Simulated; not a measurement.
The gradient vanishes at this geometry of C2H8Al2 (point group Cs).

```xyz
12

C      0.8262    -0.6522    -0.6374
Al    -0.4880     0.3960     0.3865
C     -2.4346     0.1739     0.2582
Al     2.6143    -0.0636    -0.1631
H      0.5912    -0.5063    -1.7068
H      0.6432    -1.7157    -0.4021
H      0.0857     1.5114     1.3975
H     -2.8591    -0.0770     1.2444
H     -2.7397    -0.6065    -0.4529
H     -2.9106     1.1203    -0.0474
H      3.3761    -0.7308     1.0764
H      3.2952     1.1504    -0.9532
```
Charge 0, spin multiplicity 1.

**Question.** Is this stationary point a minimum or a saddle point for PBE/def2-TZVP, restricted? Give the evidence from the Hessian.

**Answer.** First-order saddle, 41i cm⁻¹. Vibrational wavenumbers (cm⁻¹): 41i, 36, 55, 156, 178, 315, 373, 501, 524, 544, 632, 646 (the lowest ones). The lowest imaginary mode moves mainly H7, H9, H5, H6, H8. Stepping along it and relaxing lowers the energy by 0.061 eV: the bonds are kept (that point against this one: sorted bond angles differing by up to 9°; Al–C–Al–C torsions 90° against 180°), and the point group is then C1 (minimum).
